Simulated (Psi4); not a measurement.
## Nuclear repulsion and electron count by hand

System: HS, charge -1, singlet, at a GFN2-xTB geometry (a gas-phase anion). Level: B3LYP/aug-cc-pVDZ in Psi4. Sums are taken with unrounded values, so a last digit can differ.

Coordinates (Å):

```
atom        x        y         z
----  -------  -------  --------
S1    0.00000  0.00000  -0.07864
H2    0.00000  0.00000   1.25818
```

Task: Work out the nuclear repulsion energy and the numbers of alpha and beta electrons.

Result: In atomic units each pair adds Z_i Z_j / r_ij, with r in bohr (1 bohr = 0.529177 Å).
| pair | r (Å) | r (bohr) | Z_i Z_j | term (Eh) |
|---|---|---|---|---|
| S1-H2 | 1.3368 | 2.5262 | 16 | 6.3336 |
The sum is 6.3336 Eh; Psi4 gives 6.3336 Eh. The atomic numbers add up to 17, so at charge -1 there are 18 electrons; multiplicity 1 means 0 unpaired, so 9 alpha and 9 beta.
